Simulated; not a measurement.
Species: Ac7+. Configuration: [Hg] 6p2 (the NIST ground configuration). Calculated with a radial shooting solver on a logarithmic mesh with Libxc functionals: non-relativistic Kohn-Sham, TPSS, spin-polarised, spherical densities, point nucleus; open shells are filled with parallel spins first (spin-orbit coupling, left out, can overturn this in heavy ions); meta-GGA in the generalised Kohn-Sham scheme; relativity is left out, which matters for an element this heavy.

Normalised radial functions P(r) = r R(r), r in bohr:

r,5d down,6p up
0.00282,0.0002,0.0056
0.003761,0.0004,0.0096
0.005056,0.0010,0.0164
0.006744,0.0023,0.0270
0.009067,0.0053,0.0438
0.01209,0.0115,0.0677
0.01626,0.0248,0.1003
0.02169,0.0503,0.1364
0.02916,0.0984,0.1668
0.03889,0.1758,0.1682
0.05228,0.2883,0.1122
0.06973,0.4054,-0.0114
0.09375,0.4604,-0.1694
0.125,0.3427,-0.2414
0.1681,-0.0159,-0.1088
0.2242,-0.4636,0.1785
0.3015,-0.6609,0.3428
0.4021,-0.3023,0.1121
0.5406,0.4816,-0.3534
0.721,1.1048,-0.4957
0.9694,1.1499,-0.0308
1.293,0.7402,0.6377
1.738,0.2925,0.9185
2.318,0.0691,0.6414
3.117,0.0077,0.2289
4.157,0.0004,0.0402
5.589,0.0000,0.0025

5d down: eigenvalue -163.30 eV, 2 radial nodes at r = 0.166, 0.455 bohr, <r> = 0.939 bohr, 90 % of the charge inside 1.36 bohr. 6p up: eigenvalue -87.638 eV, 4 radial nodes at r = 0.0682, 0.189, 0.433, 0.982 bohr, <r> = 1.80 bohr, 90 % of the charge inside 2.51 bohr.

Timing: the calculation behind this needed 0.23 s of wall time on one thread (processor not recorded).
